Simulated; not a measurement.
Pr, 59 electrons, occupied as [Xe] 4f3 6s2. All-electron calculation, scalar-relativistic Kohn-Sham, PW91, spin-polarised, spherical densities, finite nucleus; open shells are filled with parallel spins first (spin-orbit coupling, left out, can overturn this in heavy ions); Fermi nuclear charge, rms radius 4.8919 fm. Program: a radial shooting solver on a logarithmic mesh with Libxc functionals.

Unscreened Slater integrals over Kohn-Sham orbitals (eV). They are taken over the spin-up orbitals. Empty in this configuration: 5d.

integral     value
F0(4f,4f)   22.226
F2(4f,4f)   10.014
F4(4f,4f)   6.1840
F6(4f,4f)   4.4221
F0(4f,6s)   7.1217
G3(4f,6s)  0.34212
F0(4f,5p)   15.998
F2(4f,5p)   6.0494
G2(4f,5p)   3.7630
G4(4f,5p)   2.7746
F0(4f,5s)   17.888
G3(4f,5s)   4.0659
F0(4f,5d)   10.107
F2(4f,5d)   2.5923
F4(4f,5d)   1.3181
G1(4f,5d)   1.7002
G3(4f,5d)   1.1880
G5(4f,5d)  0.86306
F0(6s,6s)   5.5111
F0(6s,5p)   6.9117
G1(6s,5p)  0.47944
F0(6s,5s)   7.0076
G0(6s,5s)  0.25451
F0(6s,5d)   6.1918
G2(6s,5d)   2.1461
F0(5p,5p)   13.936
F2(5p,5p)   7.4882
F0(5p,5s)   14.950
G1(5p,5s)   9.9628
F0(5p,5d)   9.5866
F2(5p,5d)   4.1043
G1(5p,5d)   4.5042
G3(5p,5d)   2.7433
F0(5s,5s)   16.283
F0(5s,5d)   9.8839
G2(5s,5d)   2.6542
F0(5d,5d)   7.6873
F2(5d,5d)   3.7433
F4(5d,5d)   2.3925

Derived for the open shells (J is the average intra-shell exchange parameter used in DFT+U). 4f: F4/F2 = 0.618, F6/F2 = 0.442, J = (286 F2 + 195 F4 + 250 F6)/6435 = 0.8042 eV.

Timing: the calculation behind this took 0.28 s (wall time) on one thread of Arm Neoverse V2. The host was shared, so the time is rough.
